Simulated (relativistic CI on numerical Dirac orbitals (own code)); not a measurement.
**Rn62+: q coefficients and field-shift factors**

Calculated at this level of theory: Dirac-Coulomb-Breit CI, separate exchange-only KLI orbitals for each configuration, derivatives by finite differences, unscaled Slater integrals, QED left out (own radial code, finite nucleus).

Configuration list (outside the closed core [Ne]): 3s²3p⁶3d⁶, 3s²3p⁵3d⁷, 3s²3p⁴3d⁸, 3s3p⁶3d⁷, 3p⁶3d⁸, 3s3p⁵3d⁸, 3s²3p⁶3d⁵4s, 3s²3p⁶3d⁵4p. Levels of other configurations are missing.

With x = (α/α₀)² − 1 an excitation energy changes as ω = ω₀ + qx; K = 2q/ω₀ is the relative enhancement. Terms are leading LS components, so labels can repeat. The field-shift factor is F = δν/δ⟨r²⟩ for the transition from the lowest level.

Lowest level 3s²3p⁶3d⁶ ³F4.

| Level | ω₀ (cm⁻¹) | q (cm⁻¹) | F (GHz/fm²) |
| --- | --- | --- | --- |
| 3s²3p⁶3d⁶ ³P2 | 81709 | 15450 | -0.682 |
| 3s²3p⁶3d⁶ ³P0 | 276183 | 53500 | 4.1 |
| 3s²3p⁶3d⁶ ⁵D3 | 1088403 | 1.195e+06 | 57.3 |
| 3s²3p⁶3d⁶ ⁵D4 | 1092795 | 1.176e+06 | 57.3 |
| 3s²3p⁶3d⁶ ⁵D1 | 1138446 | 1.204e+06 | 57.6 |
| 3s²3p⁶3d⁶ ³H6 | 1166196 | 1.15e+06 | 57.9 |
| 3s²3p⁶3d⁶ ³G5 | 1169114 | 1.162e+06 | 57.6 |
| 3s²3p⁶3d⁶ ³F2 | 1243256 | 1.185e+06 | 56.4 |
| 3s²3p⁶3d⁶ ³D3 | 1258611 | 1.182e+06 | 58.1 |
| 3s²3p⁶3d⁶ ³P0 | 1344431 | 1.176e+06 | 57.8 |
| 3s²3p⁶3d⁶ ¹G4 | 1399547 | 1.19e+06 | 60.3 |
| 3s²3p⁶3d⁶ ³P1 | 1413185 | 1.211e+06 | 59.7 |
| 3s²3p⁶3d⁶ ¹D2 | 1416641 | 1.214e+06 | 60.3 |

At this charge energies of transitions that change n are usually good to better than 1 %, and those within a shell (Δn = 0) to a few per cent.

(1) Which transition from the lowest level has the largest |K|?

Answers

(1) 3s²3p⁶3d⁶ ⁵D3 at 1088403 cm⁻¹, K = 2.2.
